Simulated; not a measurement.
Bh4+, 103 electrons, occupied as [Rn] 5f14 6d2.75 7p0.25 (fractional occupations, a model configuration).

All-electron calculation, scalar-relativistic Kohn-Sham, r2SCAN, spin-polarised, spherical densities, finite nucleus; open shells are filled with parallel spins first (spin-orbit coupling, left out, can overturn this in heavy ions); meta-GGA in the generalised Kohn-Sham scheme; Fermi nuclear charge, rms radius 5.97 fm (estimated from 0.836 A^(1/3) + 0.57 fm). Program: a radial shooting solver on a logarithmic mesh with Libxc functionals.

Energy parts (hartree):
part                        energy
total                  -41481.6361
kinetic                 52911.7534
electron-nucleus      -108608.8872
Hartree                 14839.1866
exchange-correlation     -623.6889

Orbitals (lengths in bohr, moments of r in powers of bohr; r(90%) holds 90 % of the orbital's charge):
orbital,occ.,eigenvalue (hartree),r(90%)
1s up,1,-6250.342,0.0202
1s down,1,-6250.342,0.0202
2s up,1,-1247.181,0.0707
2s down,1,-1247.176,0.0707
2p up,3,-966.8231,0.0725
2p down,3,-966.8187,0.0725
3s up,1,-331.5672,0.172
3s down,1,-331.5669,0.172
3p up,3,-256.0270,0.187
3p down,3,-256.0265,0.187
3d up,5,-205.4342,0.177
3d down,5,-205.4316,0.177
4s up,1,-93.50201,0.355
4s down,1,-93.49910,0.355
4p up,3,-68.95356,0.397
4p down,3,-68.95163,0.397
4d up,5,-49.58698,0.419
4d down,5,-49.58413,0.419
4f up,7,-30.94686,0.415
4f down,7,-30.94387,0.415
5s up,1,-24.16197,0.701
5s down,1,-24.15222,0.701
5p up,3,-16.17537,0.808
5p down,3,-16.16793,0.808
5d up,5,-9.28434,0.938
5d down,5,-9.27857,0.938
5f up,7,-2.94316,1.27
5f down,7,-2.92654,1.26
6s up,1,-5.23627,1.49
6s down,1,-5.20417,1.48
6p up,3,-3.23202,1.87
6p down,3,-3.15686,1.85
6d up,2.75,-1.62186,2.63
6d down,0,-1.49938,2.62
7p up,0.25,-1.08207,4.18

The highest occupied level is 7p up at -29.445 eV. The configuration is held as typed, so some empty levels lie below it. The electron density at the nucleus is 2.566e+07 e/bohr^3 (large components only). Summed over all electrons, <r^2> = 48.18 bohr^2, which gives a Langevin (diamagnetic) susceptibility term of -38.2 x 10^-6 cm^3/mol. The spin density at the nucleus is -141.2 e/bohr^3 (1s -0.5, 2s -9.7, 3s 5.4, 4s 10.6, 5s 1.3, 6s -148.3). Spin moment in Bohr magnetons: 3. The density falls to 0.001 e/bohr^3 at r = 3.58 bohr.

Run time: the calculation behind this took 0.29 s of wall time on one thread (processor not recorded).
